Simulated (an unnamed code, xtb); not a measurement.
One start relaxed at several levels (xtb for GFN2-xTB, else the unnamed code in def2-TZVP; correlated levels with the program's default frozen cores; the unnamed code runs unrestricted): BHN (intended: SMILES B=[N]), every atom displaced at random, sigma 0.10 A.

```xyz
3

B      0.0053     0.0705     0.0139
N     -0.0948     0.9754    -0.7715
H      0.0894    -1.0459     0.7576
```
Charge 0, spin multiplicity 2.

Bonds are judged by distance (1.2 times the sum of covalent radii, 1.32 for bridging hydrogen, 1.5 where pieces are held stiffly; atoms across a flat four-ring of two O, N, S or halogen bridges, and doubly bridged s-block atoms, are not joined).

The multiplicity alone is fixed; the levels may sit in different spatial states.

| level | first stationary point | lowering from it (kcal/mol) | final structure | point group | B–N bonds (Å) | B–H bonds (Å) | lowest mode (cm⁻¹) | rough cost (core-s, shared machine) |
|---|---|---|---|---|---|---|---|---|
| GFN2-xTB | minimum | 0.0 | same bonds | C∞v | 1.238 | 1.145 | 496 | - |
| HF | minimum | 0.0 | same bonds | C∞v | 1.289 | 1.166 | 770 | 10 |
| r2SCAN | minimum | 0.0 | same bonds | C∞v | 1.310 | 1.173 | 624 | 80 |
| MP2 | minimum | 0.0 | same bonds | C∞v | 1.303 | 1.171 | 659 | 50 |
| CCSD(T) | minimum | 0.0 | same bonds | C∞v | 1.318 | 1.175 | 636 | 400 |

GFN2-xTB: Another start of this set ends 9.76 kcal/mol lower at this level (bonds 1 B–N, 1 H–N; C∞v).
GFN2-xTB: This xTB method has no spin polarisation; the multiplicity only sets the occupations.
HF: Another start of this set ends 12.0 kcal/mol lower at this level (bonds 1 B–N, 1 H–N; C∞v).
HF: At the end point <S²> = 0.77.
HF, r2SCAN, CCSD(T): This linear structure has bending modes that are not degenerate, as happens for one component of a Π or Δ state; one real determinant describes such a state only in part.
HF, r2SCAN, CCSD(T): The multiplicity was held at 2; other spin states were not compared, and one may lie lower.
r2SCAN: Another start of this set ends 20.3 kcal/mol lower at this level (bonds 1 B–N, 1 H–N; C∞v).
r2SCAN: At the end point <S²> = 0.76.
MP2: Another start of this set ends 24.0 kcal/mol lower at this level (bonds 1 B–N, 1 H–N; C∞v).
MP2: At the end point <S²> of the reference = 0.78.
CCSD(T): Another start of this set ends 18.2 kcal/mol lower at this level (bonds 1 B–N, 1 H–N; C∞v).
CCSD(T): At the end point <S²> of the reference = 0.79.
